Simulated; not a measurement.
All-electron atom: Tb3+ in [Xe] 4f7 6p1 (not the ground configuration).

Calculated with a radial shooting solver on a logarithmic mesh with Libxc functionals: non-relativistic Kohn-Sham, PBE, spin-polarised, spherical densities, point nucleus; open shells are filled with parallel spins first (spin-orbit coupling, left out, can overturn this in heavy ions); relativity is left out, which matters for an element this heavy.

Energy parts (eV):
| part | energy |
|---|---|
| total | -305512.44 |
| kinetic | 305425.18 |
| electron-nucleus | -722873.49 |
| Hartree | 118586.31 |
| exchange-correlation | -6650.44 |

Orbitals (lengths in bohr, moments of r in powers of bohr):
orbital,occ.,eigenvalue (eV),<r^2>
1s up,1,-48668.04,0.0007278
1s down,1,-48668.03,0.0007278
2s up,1,-7810.253,0.01156
2s down,1,-7810.138,0.01155
2p up,3,-7438.677,0.008589
2p down,3,-7438.605,0.008589
3s up,1,-1761.553,0.07462
3s down,1,-1757.816,0.07445
3p up,3,-1595.376,0.06978
3p down,3,-1591.974,0.06960
3d up,5,-1285.599,0.05561
3d down,5,-1283.154,0.05542
4s up,1,-380.2944,0.3723
4s down,1,-373.5445,0.3728
4p up,3,-314.7942,0.3916
4p down,3,-308.0736,0.3925
4d up,5,-197.7154,0.4418
4d down,5,-191.0592,0.4446
5s up,1,-78.5162,2.021
5s down,1,-75.8463,2.083
5p up,3,-59.5584,2.455
5p down,3,-57.3953,2.538
4f up,7,-53.2766,0.6969
4f down,0,-47.0891,0.7496
6p up,1,-20.2968,13.58

The highest occupied level is 6p up at -20.297 eV. The configuration is held as typed, so some empty levels lie below it. The density falls to 0.001 e/bohr^3 at r = 4.36 bohr. Virial ratio -V/T = 2.00029.

Cost: the calculation behind this took 0.24 s (wall time) on one thread (processor not recorded).
